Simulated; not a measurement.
Species: the lawrencium ion Lr36+. Configuration: [Kr] 4d10 4f14 5s2 5p5 (the NIST ground configuration).

Calculated with a radial shooting solver on a logarithmic mesh with Libxc functionals: scalar-relativistic Kohn-Sham, r2SCAN, spin-polarised, spherical densities, finite nucleus; open shells are filled with parallel spins first (spin-orbit coupling, left out, can overturn this in heavy ions); meta-GGA in the generalised Kohn-Sham scheme; Fermi nuclear charge, rms radius 5.95 fm (estimated from 0.836 A^(1/3) + 0.57 fm).

Energy parts (Ry):
part                        energy
total                  -73770.4640
kinetic                 92001.8052
electron-nucleus      -185478.3309
Hartree                 20771.7935
exchange-correlation    -1065.7319

Orbitals (lengths in bohr, moments of r in powers of bohr; r(max) is where P^2 peaks):
1s up: occ. 1; eigenvalue (Ry) -11399.73; <r^2> 0.0001869; r(max) 0.006490
1s down: occ. 1; eigenvalue (Ry) -11399.67; <r^2> 0.0001869; r(max) 0.006490
2s up: occ. 1; eigenvalue (Ry) -2303.818; <r^2> 0.002746; r(max) 0.04013
2s down: occ. 1; eigenvalue (Ry) -2303.804; <r^2> 0.002746; r(max) 0.04014
2p up: occ. 3; eigenvalue (Ry) -1842.714; <r^2> 0.002639; r(max) 0.03565
2p down: occ. 3; eigenvalue (Ry) -1842.683; <r^2> 0.002639; r(max) 0.03565
3s up: occ. 1; eigenvalue (Ry) -666.2530; <r^2> 0.01761; r(max) 0.1146
3s down: occ. 1; eigenvalue (Ry) -666.2331; <r^2> 0.01761; r(max) 0.1146
3p up: occ. 3; eigenvalue (Ry) -540.9235; <r^2> 0.01991; r(max) 0.1203
3p down: occ. 3; eigenvalue (Ry) -540.9009; <r^2> 0.01991; r(max) 0.1204
3d up: occ. 5; eigenvalue (Ry) -450.9296; <r^2> 0.01677; r(max) 0.09910
3d down: occ. 5; eigenvalue (Ry) -450.9045; <r^2> 0.01677; r(max) 0.09911
4s up: occ. 1; eigenvalue (Ry) -240.8229; <r^2> 0.07849; r(max) 0.2532
4s down: occ. 1; eigenvalue (Ry) -240.7776; <r^2> 0.07850; r(max) 0.2532
4p up: occ. 3; eigenvalue (Ry) -199.5518; <r^2> 0.09418; r(max) 0.2757
4p down: occ. 3; eigenvalue (Ry) -199.5114; <r^2> 0.09415; r(max) 0.2757
4d up: occ. 5; eigenvalue (Ry) -164.7895; <r^2> 0.1004; r(max) 0.2773
4d down: occ. 5; eigenvalue (Ry) -164.7428; <r^2> 0.1003; r(max) 0.2773
4f up: occ. 7; eigenvalue (Ry) -130.7956; <r^2> 0.09103; r(max) 0.2349
4f down: occ. 7; eigenvalue (Ry) -130.7461; <r^2> 0.09092; r(max) 0.2349
5s up: occ. 1; eigenvalue (Ry) -113.6305; <r^2> 0.2821; r(max) 0.4977
5s down: occ. 1; eigenvalue (Ry) -113.3615; <r^2> 0.2817; r(max) 0.4973
5p up: occ. 3; eigenvalue (Ry) -98.42645; <r^2> 0.3396; r(max) 0.5480
5p down: occ. 2; eigenvalue (Ry) -98.14286; <r^2> 0.3396; r(max) 0.5479

The highest occupied level is 5p down at -1335.3 eV. The electron density at the nucleus is 1.781e+07 e/bohr^3 (large components only). Summed over all electrons, <r^2> = 5.605 bohr^2, which gives a Langevin (diamagnetic) susceptibility term of -4.44 x 10^-6 cm^3/mol. The density falls to 0.001 e/bohr^3 at r = 1.26 bohr. The spin density at the nucleus is -57.1 e/bohr^3 (1s -45.4, 2s 25.0, 3s 34.0, 4s 34.6, 5s -105.3). For comparison, the ionisation energy in NIST's Atomic Spectra Database is 1320 eV (theoretical). In exact Kohn-Sham theory the highest level is minus the ionisation energy, but local and semilocal functionals leave it too shallow, through self-interaction and a potential that decays too fast; potentials with the right tail come closer. Spin moment in Bohr magnetons: 1.

The run behind this took 0.23 s (wall time) on one thread (processor not recorded).
